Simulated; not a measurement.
Reactions of C₂H₄O₃ (`O=COCO`).

Gas-phase electronic energies from the program, PBE0-D4/def2-TZVP geometries. CBS: MP2 limit from def2 TZ/QZ plus the TZ coupled-cluster correction, frozen cores. This one scheme is used for every species, atoms too. Functionals use def2-TZVPP. No spin–orbit coupling; open shells (•) take unrestricted orbitals. Spin–orbit coupling would lower the free atoms: a little for C, O. Bonds to Se are less sure, by a few kJ/mol each and by 10 to 20 or more in all where they break to atoms, as the def2 sets lack core-valence functions. Scalar relativity is left out up to krypton. One conformer a species, not always the lowest.

| reaction | CCSD(T)/CBS(def2) (kJ/mol) |
| --- | --- |
| `O=COCO` + NH₃ → `NCOC=O` + H₂O | -7 |
| `O=COCO` → 2 C• + 4 H• + 3 O• | ? |
| `O=COCO` + `N=C=O` → `O=C=NCO` + `O=CO` | ? |
| `O=COCO` + H₂Se → `O=C[SeH]` + `OCO` | 45 |
| `O=COCO` + `SS` → `O=CSS` + `OCO` | 30 |
| `O=COCO` + `O=CCO` → `O=CCOCO` + `O=CO` | 10 |
| `O=COCO` + CH₃OH → `COCOC=O` + H₂O | -5 |

Problem. Fill in the missing values. (Best estimate.)

Solution. Computed: `O=COCO` → 2 C• + 4 H• + 3 O•: +3731.2 kJ/mol; `O=COCO` + `N=C=O` → `O=C=NCO` + `O=CO`: +8.6 kJ/mol.

Largest T1 diagnostic: 0.018, for `N=C=O`.

Wall-clock times of runs on species here (3 to 12 atoms): PBE0-D4/def2-TZVPP single point (16 runs), 0.2 to 6 s each; PBE0-D4/def2-TZVP vibrational analysis (14 runs), 0.8 s to 4.2 min each. They ran on 2 to 4 threads of various AMD EPYC, Arm Neoverse and Intel Xeon processors (where recorded). Some hosts were shared, and the program was a development build.
